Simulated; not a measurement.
V II, 22 electrons, occupied as [Ar] 3d4. All-electron calculation, non-relativistic Kohn-Sham, PBEsol, spin-unpolarised, spherical densities, point nucleus. Program: a radial shooting solver on a logarithmic mesh with Libxc functionals.

Normalised radial functions P(r) = r R(r), r in bohr:

| r | 2p |
|---|---|
| 0.004107 | 0.0060 |
| 0.005263 | 0.0097 |
| 0.006798 | 0.0159 |
| 0.008711 | 0.0255 |
| 0.01125 | 0.0414 |
| 0.01442 | 0.0656 |
| 0.01863 | 0.1043 |
| 0.02387 | 0.1615 |
| 0.03083 | 0.2494 |
| 0.03951 | 0.3721 |
| 0.05104 | 0.5474 |
| 0.06541 | 0.7701 |
| 0.08449 | 1.0498 |
| 0.1083 | 1.3468 |
| 0.1399 | 1.6316 |
| 0.1792 | 1.8165 |
| 0.2315 | 1.8358 |
| 0.2967 | 1.6460 |
| 0.3832 | 1.2630 |
| 0.4911 | 0.8150 |
| 0.6344 | 0.4122 |
| 0.8129 | 0.1615 |
| 1.05 | 0.0430 |
| 1.346 | 0.0078 |
| 1.738 | 0.0008 |
| 2.228 | 0.0000 |
| 2.877 | 0.0000 |
| 3.687 | 0.0000 |
| 4.763 | 0.0000 |
| 6.104 | 0.0000 |

2p: eigenvalue -503.74 eV, 0 radial nodes, <r> = 0.275 bohr, 90 % of the charge inside 0.452 bohr.

Cost: the run behind this took 0.09 s of wall time on one thread (processor not recorded).
